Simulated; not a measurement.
Results of a calculation; reference values are marked as such.
All-electron atom: Ce+ in [Xe] 4f1 5d2.

Code: a radial shooting solver on a logarithmic mesh with Libxc functionals. Model: Dirac Kohn-Sham, PBE, spin-unpolarised, spherical densities, point nucleus; open shells are shared between the two j in proportion to 2j + 1.

Energy parts (eV):
| part | energy |
|---|---|
| total | -241227.69 |
| kinetic | 258823.80 |
| electron-nucleus | -587368.89 |
| Hartree | 93032.19 |
| exchange-correlation | -5714.79 |

Orbitals (lengths in bohr, moments of r in powers of bohr; <r^-3> diverges for s and p1/2):
| orbital | occ. | eigenvalue (eV) | <r^-3> | <r^2> | small-component weight |
|---|---|---|---|---|---|
| 1s1/2 | 2 | -40239.92 | - | 0.0008207 | 4.61e-02 |
| 2s1/2 | 2 | -6443.402 | - | 0.01300 | 1.00e-02 |
| 2p1/2 | 2 | -6083.375 | - | 0.009534 | 1.00e-02 |
| 2p3/2 | 4 | -5636.767 | 7087 | 0.01080 | 9.44e-03 |
| 3s1/2 | 2 | -1390.494 | - | 0.08862 | 3.07e-03 |
| 3p1/2 | 2 | -1238.113 | - | 0.08352 | 3.01e-03 |
| 3p3/2 | 4 | -1150.347 | 1430 | 0.09106 | 2.84e-03 |
| 3d3/2 | 4 | -884.0798 | 234.4 | 0.07457 | 2.72e-03 |
| 3d5/2 | 6 | -865.2352 | 213.2 | 0.07671 | 2.67e-03 |
| 4s1/2 | 2 | -284.4224 | - | 0.4583 | 9.45e-04 |
| 4p1/2 | 2 | -227.8331 | - | 0.4895 | 8.79e-04 |
| 4p3/2 | 4 | -208.9831 | 308.2 | 0.5307 | 8.25e-04 |
| 4d3/2 | 4 | -116.1105 | 41.94 | 0.6328 | 6.81e-04 |
| 4d5/2 | 6 | -112.8072 | 37.79 | 0.6493 | 6.66e-04 |
| 5s1/2 | 2 | -44.3956 | - | 2.609 | 2.08e-04 |
| 5p1/2 | 2 | -29.0861 | - | 3.328 | 1.65e-04 |
| 5p3/2 | 4 | -26.3853 | 43.70 | 3.662 | 1.51e-04 |
| 4f5/2 | 0.428571 | -9.4046 | 4.280 | 1.635 | 3.40e-04 |
| 4f7/2 | 0.571429 | -9.0749 | 4.158 | 1.678 | 3.35e-04 |
| 5d3/2 | 0.8 | -7.3313 | 2.692 | 9.399 | 6.28e-05 |
| 5d5/2 | 1.2 | -7.1246 | 2.379 | 9.778 | 6.04e-05 |

The highest occupied level is 5d5/2 at -7.125 eV. Summed over all electrons, <r^2> = 59.44 bohr^2, which gives a Langevin (diamagnetic) susceptibility term of -47.1 x 10^-6 cm^3/mol. For comparison, the ionisation energy in NIST's Atomic Spectra Database is 10.96 eV (semi-empirical). In exact Kohn-Sham theory the highest level is minus the ionisation energy, but local and semilocal functionals leave it too shallow, through self-interaction and a potential that decays too fast; potentials with the right tail come closer. The density falls to 0.001 e/bohr^3 at r = 4.38 bohr.

Beside tabulated values, note that spin-unpolarised runs miss the spin-polarisation part of the exchange energy of open shells.

The calculation behind this took 0.19 s of wall time on one thread (processor not recorded).
